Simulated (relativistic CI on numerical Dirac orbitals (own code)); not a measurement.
Method of calculation: Dirac-Coulomb-Breit CI, KLI orbitals optimised for each configuration, model QED, unscaled Slater integrals (own radial code, finite nucleus).

The strongest absorption lines from the ground level of an ion, among the configurations computed and to levels below about 39200 eV (vacuum wavelength in Å, gf): 0.3183 (0.026), 0.3224 (0.024), 0.3484 (0.057), 0.3582 (0.061), 0.4377 (0.17), 0.4770 (0.27), 1.5258 (0.51), 37.312 (0.0075).

Problem. Which ion is it?
A. Rf¹⁰³⁺
B. Cn¹⁰⁹⁺
C. Ra⁸⁵⁺
D. Rf¹⁰¹⁺

Solution. D. Rf¹⁰¹⁺ has 3 electrons and the ground level 2s 2S_1/2; the strongest line goes to 2p 2P°_3/2. The pattern of lines fixes the number of electrons, and along that sequence the line energies rise steadily with the charge (about as its square where n changes within one kind of shell, about linearly where n is kept but much faster in heavy ions where fine structure, which grows about as Z⁴, sets the gap, and irregularly where shells cross), which fixes Z. Configurations outside the model, such as inner-shell arrays, can give stronger lines. At this charge energies of transitions that change n are usually good to better than 1 %, and those within a shell (Δn = 0) to a few per cent.

Timing: the run behind this needed 1 s of wall time on one thread (processor not recorded).
